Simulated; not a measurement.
Calculated with an electronic-structure code (gas phase, PBE0-D4/def2-TZVP geometries, no zero-point term in ΔE). CBS: MP2 limit from def2 TZ/QZ plus the TZ coupled-cluster correction, frozen cores. DFT in def2-TZVPP. For Ge outer-core shells are correlated without core-valence functions, which leaves a few kJ/mol of doubt a bond. Scalar relativity is left out up to krypton. Each species was taken in one conformer, which may not be the lowest.

Reaction (formal exchange of groups at a Ge–C bond): `F[SiH2][CH2][GeH3]` + disilane → `[SiH3][SiH2][GeH3]` + `C[SiH2]F`

| level | ΔE (kcal/mol) |
| --- | --- |
| PBE | -10.3 |
| PBE0 | -9.7 |

Problem. What does CCSD(T)/CBS give? (Estimate.)

Solution. The program gave: -7.3 kcal/mol. The listed levels differ from it by -3.0, -2.4 kcal/mol.

Largest T1 diagnostic among the species: 0.013.

Leaving LDA and LC-ωPBE aside and taking each functional with its dispersion term where it has one, the values, not all of them listed here, spread over 2.7 kcal/mol, from PBE-D4 to ωB97M-V. From BLYP to BHLYP (50 % exact exchange), in def2-TZVPP and without D4, ΔE moves by +1.3 kcal/mol.

CCSD(T)/CBS has its own doubt, a few kJ/mol and more with outer-core shells, so smaller differences from it don't rank the levels.

Wall times of runs on species here (8 to 11 atoms): PBE-D4/def2-TZVPP single point (4 runs), 1.2 to 2.5 s each; PBE0-D4/def2-TZVP vibrational analysis (4 runs), 20 s to 2.2 min each. They ran on 2 to 4 threads of AMD EPYC 7R13 or Arm Neoverse V2 (where recorded). Some hosts were shared, and the program was a development build.
